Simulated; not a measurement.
Consider the ligand exchange at the Se–Al bond: `C[CH2][AlH][SeH]` + PH₃ → `P[SeH]` + `C[CH2][AlH2]`.

Gas-phase electronic energies from the program, PBE0-D4/def2-TZVP geometries. CBS: MP2 limit from def2 TZ/QZ plus the TZ coupled-cluster correction, frozen cores. This one scheme is used for every species. Functionals use def2-TZVPP. B3LYP here is the variant with VWN-RPA as its local correlation; programs differ in this. For Se outer-core shells are correlated without core-valence functions, which leaves a few kJ/mol of doubt a bond. Scalar relativity is left out up to krypton. One conformer a species, not always the lowest.

`C[CH2][AlH][SeH]`:

Z-matrix (Å, degrees):
```
C
C 1 1.526
H 1 1.093 2 111.7
H 1 1.094 2 112.0 3 -120.1
H 1 1.093 2 111.7 3 119.8
Al 2 1.956 1 117.4 3 -59.9
H 2 1.098 1 110.4 3 62.7
H 2 1.098 1 110.4 3 177.6
Se 6 2.322 2 121.1 1 0.0
H 6 1.585 2 123.7 1 179.9
H 9 1.470 6 92.3 2 -0.0
```

PH₃:

```xyz
4

P     0.565   -0.127    0.037
H    -0.115    0.666    0.999
H    -0.451   -1.118    0.022
H     0.001    0.579   -1.058
```

`P[SeH]`:

Z-matrix (Å, degrees):
```
P
Se 1 2.263
H 1 1.419 2 96.7
H 1 1.419 2 96.7 3 -93.8
H 2 1.468 1 92.8 3 -133.1
```

`C[CH2][AlH2]`:

Z-matrix (Å, degrees):
```
C
C 1 1.528
H 1 1.093 2 111.7
H 1 1.094 2 112.2 3 120.4
H 1 1.093 2 111.7 3 -119.2
Al 2 1.958 1 116.9 3 59.6
H 2 1.099 1 110.4 3 -177.4
H 2 1.099 1 110.4 3 -63.2
H 6 1.592 2 121.0 1 -0.5
H 6 1.592 2 119.8 1 179.5
```

```tsv
level	ΔE (eV)
B3LYP	1.18
MP2/CBS(def2)	1.29
```

Q: What does CCSD(T)/CBS give? (Estimate.)

A: Computed: +1.28 eV. The listed levels differ from it by -0.10, 0.01 eV.

Q: What do rigid-rotor, harmonic-oscillator terms from PBE0-D4/def2-TZVP frequencies (298.15 K, 1 bar) make of the CCSD(T)/CBS value? (Best estimate.)

A: The calculation gave: ΔZPE = -0.03 eV, ΔH = +1.24 eV, ΔS = 20 J/(mol·K), ΔG = +1.18 eV.

Largest T1 diagnostic among the species: 0.013.

In def2-TZVPP, CCSD(T) changes the Hartree–Fock value by +0.07 eV (the triples alone add +0.01 eV) and MP2 changes it by +0.08 eV. From PBE to PBE0 (25 % exact exchange), in def2-TZVPP and without D4, ΔE moves by +0.03 eV. Leaving LDA and LC-ωPBE aside and taking each functional with its dispersion term where it has one, the values, not all of them listed here, spread over 0.14 eV, from B97M-V to r2SCAN0-D4. LDA lies +0.08 eV from PBE without D4.

CCSD(T)/CBS has its own doubt, a few kJ/mol and more with outer-core shells, so smaller differences from it don't rank the levels.

Wall-clock times of runs on species here (4 to 11 atoms): PBE0-D4/def2-TZVPP single point (4 runs), 0.65 to 3.5 s each; LC-wPBE/def2-TZVPP single point (2 runs), 2.1 s each; r2SCAN0-D4/def2-TZVPP single point (4 runs), 1.4 to 3.2 s each; CCSD(T)/def2-TZVPP single point (4 runs), 1 s to 2.9 min each; PBE0-D4/def2-TZVP relaxation (4 runs), 2.5 to 44 s each; PBE0-D4/def2-TZVP vibrational analysis (4 runs), 8.5 s to 1.9 min each. They ran on 2 to 4 threads of Arm Neoverse V1 or Intel Xeon Platinum 8259CL (where recorded). Some hosts were shared, so the times are rough. The program was a development build.
